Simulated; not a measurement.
Reactions of `C=C(F)[SiH3]`.

Program: an electronic-structure code. Geometries: PBE0-D4/def2-TZVP. ΔE: electronic, gas phase. CBS: MP2 limit from def2 TZ/QZ plus the TZ coupled-cluster correction, frozen cores. This one scheme is used for every species. DFT in def2-TZVPP. B3LYP here is the variant with VWN-RPA as its local correlation; programs differ in this. Elements past krypton have def2 core potentials. For Ge, Y outer-core shells are correlated without core-valence functions, which leaves a few kJ/mol of doubt a bond. Scalar relativity is left out up to krypton. Each species was taken in one conformer, which may not be the lowest.

```json
{"reaction": "`C=C(F)[SiH3]` + CH₃OH → `C=C([SiH3])OC` + H–F", "CCSD(T)/CBS(def2) (kJ/mol)": "-36"}
{"reaction": "`C=C(F)[SiH3]` + `[NH2][AlH2]` → `C=C(F)[NH][AlH2]` + SiH₄", "CCSD(T)/CBS(def2) (kJ/mol)": "18"}
{"reaction": "`C=C(F)[SiH3]` + `[OH][GeH2][SiH3]` → `[SiH3][O][GeH2][SiH3]` + `C=CF`", "CCSD(T)/CBS(def2) (kJ/mol)": "-110"}
{"reaction": "`C=C(F)[SiH3]` + `O[SiH2][AlH2]` → `[AlH2][SiH2]O[SiH3]` + `C=CF`", "CCSD(T)/CBS(def2) (kJ/mol)": "-109"}
{"reaction": "`C=C(F)[SiH3]` + `[OH][GeH]([OH])[OH]` → `[OH][GeH]([OH])[O][SiH3]` + `C=CF`", "CCSD(T)/CBS(def2) (kJ/mol)": "?"}
{"reaction": "`C=C(F)[SiH3]` + `[CH3][GeH3]` → `C=[C](F)[GeH2][CH3]` + SiH₄", "CCSD(T)/CBS(def2) (kJ/mol)": "6"}
{"reaction": "`C=C(F)[SiH3]` → `C=CF` + `[SiH2]`", "CCSD(T)/CBS(def2) (kJ/mol)": "230"}
{"reaction": "`C=C(F)[SiH3]` + `N=C(O)F` → `O/C(F)=N/[SiH3]` + `C=CF`", "CCSD(T)/CBS(def2) (kJ/mol)": "?"}
{"reaction": "`C=C(F)[SiH3]` + `[NH2][Al]([OH])[F]` → `[NH2][Al]([F])[O][SiH3]` + `C=CF`", "CCSD(T)/CBS(def2) (kJ/mol)": "?"}
{"reaction": "`C=C(F)[SiH3]` + `C[N](C)[Y]([OH])[OH]` → `C[N](C)[Y]([OH])[O][SiH3]` + `C=CF`", "CCSD(T)/CBS(def2) (kJ/mol)": "-120"}
```

(1) Fill in the missing values. (Estimate.)

Largest T1 diagnostic: 0.014, for `[SiH2]`.

Results:

(1) The program gave: `C=C(F)[SiH3]` + `[OH][GeH]([OH])[OH]` → `[OH][GeH]([OH])[O][SiH3]` + `C=CF`: -106.7 kJ/mol; `C=C(F)[SiH3]` + `N=C(O)F` → `O/C(F)=N/[SiH3]` + `C=CF`: -54.9 kJ/mol; `C=C(F)[SiH3]` + `[NH2][Al]([OH])[F]` → `[NH2][Al]([F])[O][SiH3]` + `C=CF`: -118.1 kJ/mol.

Wall times of runs on species here (2 to 17 atoms): PBE0-D4/def2-TZVPP single point (23 runs), 0.15 to 6 s each on 2 to 4 threads, plus one NVIDIA H100 GPU for 2 of the runs; PBE0-D4/def2-TZVP vibrational analysis (16 runs), 0.9 s to 2.7 min each on 2 to 4 threads, plus one NVIDIA H100 GPU for one of the runs. They ran on various AMD EPYC and Arm Neoverse processors (where recorded). Some hosts and some GPUs were shared with other jobs. The program was a development build.
